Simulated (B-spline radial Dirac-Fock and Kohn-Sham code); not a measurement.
# X-ray scattering factor of Sg⁶⁴⁺

System: Sg⁶⁴⁺ in the configuration [Kr] 4d6 (predicted ground configuration).

The computed values come from a B-spline atomic structure program: Dirac-Fock densities. f₀ is the Fourier transform of the spherical electron density, S the Waller-Hartree incoherent function, and s = sin θ/λ. The electron scattering factor follows from the Mott-Bethe formula f_e = 0.023934 Å⁻¹·(Z − f₀)/s².

| s (Å⁻¹) | f₀ | S | f_e (Å) |
| --- | --- | --- | --- |
| 0 | 42.000 | 0.000 | – |
| 0.08 | 41.938 | 0.054 | 239.572 |
| 0.1 | 41.903 | 0.085 | 153.409 |
| 0.12 | 41.861 | 0.122 | 106.605 |
| 0.14 | 41.811 | 0.165 | 78.383 |
| 0.17 | 41.721 | 0.243 | 53.233 |
| 0.2 | 41.615 | 0.335 | 38.525 |
| 0.24 | 41.447 | 0.480 | 26.823 |
| 0.29 | 41.197 | 0.696 | 18.442 |
| 0.34 | 40.903 | 0.947 | 13.478 |
| 0.41 | 40.420 | 1.356 | 9.337 |
| 0.48 | 39.860 | 1.824 | 6.871 |
| 0.58 | 38.936 | 2.583 | 4.771 |
| 0.69 | 37.773 | 3.514 | 3.430 |
| 0.82 | 36.239 | 4.707 | 2.483 |
| 0.97 | 34.312 | 6.151 | 1.824 |
| 1.15 | 31.882 | 7.904 | 1.341 |
| 1.37 | 28.899 | 9.990 | 0.983 |
| 1.63 | 25.580 | 12.303 | 0.724 |
| 1.95 | 22.053 | 14.904 | 0.528 |
| 2.31 | 18.944 | 17.533 | 0.390 |
| 2.75 | 16.203 | 20.323 | 0.284 |
| 3.28 | 13.862 | 23.066 | 0.205 |

f₀ starts at the number of electrons, 42, and has fallen to half at s ≈ 2.07 Å⁻¹. The sum of ⟨r²⟩ over the electrons is 1.316 bohr². For an ion f_e diverges as s goes to zero, because of the net charge.
